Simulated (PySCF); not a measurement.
Screening by computed properties: pick the candidate that meets the target.

Each SMILES stands for a single optimised conformer of the isolated species, non-relativistic unless stated. Electronic properties by PySCF.

Dipoles, sizes and rotational constants follow the conformer. The torsions of the flexible species, by atom-mapped SMILES:
- `[CH3:1][C@@H:2]([F:3])[SiH2:4][Si@H:5]([SiH3:6])[Cl:7]`: C1–C2–Si4–Si5 -71°, C2–Si4–Si5–Si6 -58°
- `[CH3:1]/[C:2]([F:3])=[C:4](\[F:5])[C:6](=[O:7])[Cl:8]`: C2–C4–C6–O7 0°
- `[CH3:1][O:2][c:3]1[cH:4][cH:5][cH:6][cH:7][c:8]1[F:9]`: C1–O2–C3–C4 1°
- `[O:1]=[C:2]=[P:3][c:4]1[cH:5][cH:6][cH:7][n:8][cH:9]1`: C2–P3–C4–C5 180°
- `[OH:1][CH2:2][c:3]1[cH:4][cH:5][cH:6][cH:7][c:8]1[F:9]`: O1–C2–C3–C4 21°, H–O1–C2–C3 61°

Question: Wanted: lowest singlet excitation between 4 eV and 5 eV (TDDFT wB97X-D/def2-SVPD) and lowest triplet excitation (Tamm–Dancoff) below 4.7 eV (TDA wB97X-D/def2-SVPD), at GFN2-xTB geometries. Which candidate meets both?
A. `C/C(F)=C(\F)C(=O)Cl`
B. `COC1=CC=CC=C1F`
C. `O=C=PC1=CC=CN=C1`
D. `C[C@@H](F)[SiH2][Si@H]([SiH3])Cl`

Answer: A. Computed values:
```csv
species,lowest singlet excitation,lowest triplet excitation (Tamm–Dancoff)
O=C=PC1=CC=CN=C1,2.54 eV,2.24 eV
C/C(F)=C(\F)C(=O)Cl,4.57 eV,3.33 eV
COC1=CC=CC=C1F,5.29 eV,4.17 eV
C[C@@H](F)[SiH2][Si@H]([SiH3])Cl,5.77 eV,5.21 eV
```

Question: Wanted: static isotropic polarisability above 80 au (wB97X-D/def2-SVPD) and HOMO–LUMO gap below 9 eV (wB97X-D/def2-SVPD), at GFN2-xTB geometries. Which candidate meets both?
A. `C[C@@H](F)[SiH2][Si@H]([SiH3])Cl`
B. `COC1=CC=CC=C1F`
C. `O=C=PC1=CC=CN=C1`
D. `C/C(F)=C(\F)C(=O)Cl`

Answer: C. Computed values:
| species | static isotropic polarisability | HOMO–LUMO gap |
| --- | --- | --- |
| C/C(F)=C(\F)C(=O)Cl | 71.1 au | 9.37 eV |
| COC1=CC=CC=C1F | 85.2 au | 9.80 eV |
| O=C=PC1=CC=CN=C1 | 103.5 au | 7.77 eV |
| C[C@@H](F)[SiH2][Si@H]([SiH3])Cl | 123.8 au | 10.24 eV |

Question: Wanted: dipole moment below 2.3 D (wB97X-D/def2-SVPD) and electronic spatial extent ⟨r²⟩ about the centre of nuclear charge below 1600 bohr² (wB97X-D/def2-SVPD), at GFN2-xTB geometries. Which candidate meets both?
A. `c1ccc(c(c1)F)OC`
B. `OCc1ccccc1F`
C. `C[C@@H](F)[SiH2][Si@H]([SiH3])Cl`
D. `C/C(F)=C(\F)C(=O)Cl`

Answer: B. Computed values:
| species | dipole moment | electronic spatial extent ⟨r²⟩ about the centre of nuclear charge |
| --- | --- | --- |
| OCc1ccccc1F | 1.81 D | 1172 bohr² |
| C[C@@H](F)[SiH2][Si@H]([SiH3])Cl | 2.04 D | 2063 bohr² |
| c1ccc(c(c1)F)OC | 2.62 D | 1156 bohr² |
| C/C(F)=C(\F)C(=O)Cl | 4.02 D | 1216 bohr² |

Timing: 5 timed runs behind this (TDDFT wB97X-D/def2-SVPD; inputs of 11 to 17 atoms) took 33 s to 1.9 min of wall time each (median 79 s), on one thread of Arm Neoverse V2 or Intel Xeon Platinum 8259CL (where recorded). Some hosts were shared with other jobs, which can slow a run.
